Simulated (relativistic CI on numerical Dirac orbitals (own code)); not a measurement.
Radial Dirac CI calculation of Np II: levels, rates and radial parameters.

Command:

```sh
python run_levels.py task.json out
```

Input:

```
atom Np  Z=93  charge=1  electrons=92
nucleus A=237  rms_radius_fm=5.7436
hamiltonian dirac-coulomb  breit=on  qed=on  c_scale=1
orbitals kli  potential=per-configuration
slater_scale 0.85
correlation p86
mixing on
configurations
  [Rn] 5f4 6d 7s
  [Rn] 5f4 7s2
  [Rn] 5f5 7s
  [Rn] 5f4 7s 7p
  [Rn] 5f4 6d2
  [Rn] 5f3 6d 7s2
  [Rn] 5f3 6d2 7s
  [Rn] 5f5 6d
  [Rn] 5f4 6d 7p
  [Rn] 5f5 7p
  [Rn] 5f2 6d3 7s
  [Rn] 5f6
  [Rn] 5f3 7s2 7p
  [Rn] 5f4 7p2
  [Rn] 5f2 6d2 7s2
  [Rn] 5f4 7s 8s
  [Rn] 5f2 6d 7s2 7d
  [Rn] 5f5 8s
  [Rn] 5f3 7s2 7d
  [Rn] 5f4 8s2
end
```

Hardware: one thread of Neoverse-V2, on a shared host. Rates were computed among at most 500 levels.

(1) How large is the problem, and how long does it take?

Results:

(1) 27450 determinants at the lowest M give 27450 levels; 213 SCF iterations in all; about 150 s of CPU and 2.2 GiB at the peak.
